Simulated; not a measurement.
Results at the PBE0-D4/def2-TZVP geometry: HOMO–LUMO gap (B3LYP/def2-TZVPP) 4.58 eV; HOMO–LUMO gap (ωB97M-V/def2-TZVPP) 8.57 eV; size of the dipole moment (B3LYP/def2-TZVPP) 1.46 D.

Each molecule was computed in one conformer, which needn't be the lowest.

Which molecule gave them?
A. `BC(=O)N=C`
B. `O[SiH]1[S][Al]1[Cl]`
C. `NBC(N)S`
D. `CBC(Cl)Br`

B. The others give `CBC(Cl)Br`: 6.44, 11.14, 0.80; `NBC(N)S`: 6.01, 10.43, 3.52; `BC(=O)N=C`: 5.74, 10.69, 4.35.

B3LYP here is the variant with VWN-RPA as its local correlation; programs differ in this.

Wall-clock times of runs on species here: PBE0-D4/def2-TZVP vibrational analysis (3 runs), 1.9 to 2.5 min each. They ran on 2 to 4 threads of Arm Neoverse V2 (where recorded). Some shared hosts; development build.
